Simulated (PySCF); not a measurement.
Members of one series of related molecules.

All values: PBE0/pcSseg-1 (PySCF) at GFN2-xTB geometries, gas phase, one conformer each.

Question: Rank by the highest IAO charge on any atom, highest value first.
A. `O=C[C@@H]1CCO[C@H](CF)O1`
B. `O=C[C@@H]1C[SiH2]CO[C@H](F)O1`
C. `O=C[C@@H]1CCOC[C@H](F)O1`

Answer: B (+0.746 e), C (+0.322 e), A (+0.272 e).

All values together:

| SMILES | formula | μ (D) | HOMO (eV) | LUMO (eV) | lowest IAO charge (e) | highest IAO charge (e) | lowest Hirshfeld charge (e) | highest Hirshfeld charge (e) |
| --- | --- | --- | --- | --- | --- | --- | --- | --- |
| O=C[C@@H]1CCOC[C@H](F)O1 | C6H9FO3 | 2.22 | -7.50 | -0.94 | -0.389 (O) | +0.322 (C) | -0.215 (O) | +0.133 (C) |
| O=C[C@@H]1O[C@H](F)OC[SiH2]1 | C4H7FO3Si | 2.00 | -7.54 | -1.03 | -0.397 (O) | +0.734 (Si) | -0.223 (O) | +0.343 (Si) |
| O=C[C@@H]1C[SiH2]CO[C@H](F)O1 | C5H9FO3Si | 2.00 | -7.66 | -1.07 | -0.548 (C) | +0.746 (Si) | -0.219 (O) | +0.323 (Si) |
| O=C[C@@H]1CCO[C@H](CF)O1 | C6H9FO3 | 0.82 | -7.75 | -1.13 | -0.411 (O) | +0.272 (C) | -0.214 (O) | +0.139 (C) |

Conformers: `[O:1]=[CH:2][C@@H:3]1[CH2:4][CH2:5][O:6][CH2:7][C@H:8]([F:9])[O:10]1` with O1–C2–C3–C4 -50°, C2–C3–C4–C5 177°, C3–C4–C5–O6 46°, C4–C5–O6–C7 46°, C5–O6–C7–C8 -80°; `[O:1]=[CH:2][C@@H:3]1[O:4][C@H:5]([F:6])[O:7][CH2:8][SiH2:9]1` with O1–C2–C3–O4 178°, C2–C3–O4–C5 -79°, C3–O4–C5–F6 64°, O4–C5–O7–C8 70°, C5–O7–C8–Si9 -61°; `[O:1]=[CH:2][C@@H:3]1[CH2:4][SiH2:5][CH2:6][O:7][C@H:8]([F:9])[O:10]1` with O1–C2–C3–C4 -90°, C2–C3–C4–Si5 -136°, C3–C4–Si5–C6 -52°, C4–Si5–C6–O7 34°, Si5–C6–O7–C8 49°; `[O:1]=[CH:2][C@@H:3]1[CH2:4][CH2:5][O:6][C@H:7]([CH2:8][F:9])[O:10]1` with O1–C2–C3–C4 -59°, O6–C7–C8–F9 91°, C2–C3–C4–C5 -173°, C3–C4–C5–O6 53°, C4–C5–O6–C7 -58°, C5–O6–C7–C8 179°.

Time and hardware: 4 timed runs behind this (PBE0/pcSseg-1 NMR shielding; inputs of 16 to 19 atoms) took 34 to 60 s of wall time each, on one thread of Arm Neoverse V1 or Arm Neoverse V2. The hosts were shared with other jobs, which can slow a run.
